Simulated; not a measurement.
The dubnium ion Db2+, 103 electrons, occupied as [Rn] 5f14 6d2 7f1 (not the ground configuration).

All-electron calculation, Dirac Kohn-Sham, PBE, spin-unpolarised, spherical densities, finite nucleus; open shells are shared between the two j in proportion to 2j + 1; Fermi nuclear charge, rms radius 5.96 fm (estimated from 0.836 A^(1/3) + 0.57 fm). Program: a radial shooting solver on a logarithmic mesh with Libxc functionals.

Energy parts (hartree):
| part | energy |
|---|---|
| total | -39717.6199 |
| kinetic | 53120.3182 |
| electron-nucleus | -106609.4724 |
| Hartree | 14388.0261 |
| exchange-correlation | -616.4918 |

Orbitals (lengths in bohr, moments of r in powers of bohr):
orbital      occ.  eigenvalue (hartree)      <r^2>
1s1/2           2             -5920.273  0.0001759
2s1/2           2             -1167.129   0.002528
2p1/2           2             -1133.302   0.001673
2p3/2           4             -855.0552   0.002825
3s1/2           2             -307.2577    0.01652
3p1/2           2             -291.1413    0.01457
3p3/2           4             -224.8688    0.02056
3d3/2           4             -199.6008    0.01516
3d5/2           6             -187.4030    0.01671
4s1/2           2             -84.84539    0.07477
4p1/2           2             -77.16473    0.07317
4p3/2           4             -58.78588    0.09801
4d3/2           4             -46.74563    0.09431
4d5/2           6             -43.58860     0.1016
4f5/2           6             -27.73223    0.08959
4f7/2           8             -26.83069    0.09290
5s1/2           2             -20.96961     0.2983
5p1/2           2             -17.68276     0.3140
5p3/2           4             -12.71737     0.4205
5d3/2           4              -7.91918     0.4943
5d5/2           6              -7.19564     0.5360
5f5/2           6              -1.78034     0.9327
5f7/2           8              -1.65746     0.9898
6s1/2           2              -3.91834      1.381
6p1/2           2              -2.87129      1.658
6p3/2           4              -2.02745      2.419
6d3/2         0.8              -0.91153      4.651
6d5/2         1.2              -0.85144      5.167
7f5/2    0.428571              -0.16588      102.5
7f7/2    0.571429              -0.16505      103.2

The highest occupied level is 7f7/2 at -4.491 eV. The density falls to 0.001 e/bohr^3 at r = 3.81 bohr. Summed over all electrons, <r^2> = 153.5 bohr^2, which gives a Langevin (diamagnetic) susceptibility term of -122 x 10^-6 cm^3/mol. The electron density at the nucleus is 1.878e+07 e/bohr^3.

Run time: the run behind this took 0.22 s of wall time on one thread (processor not recorded).
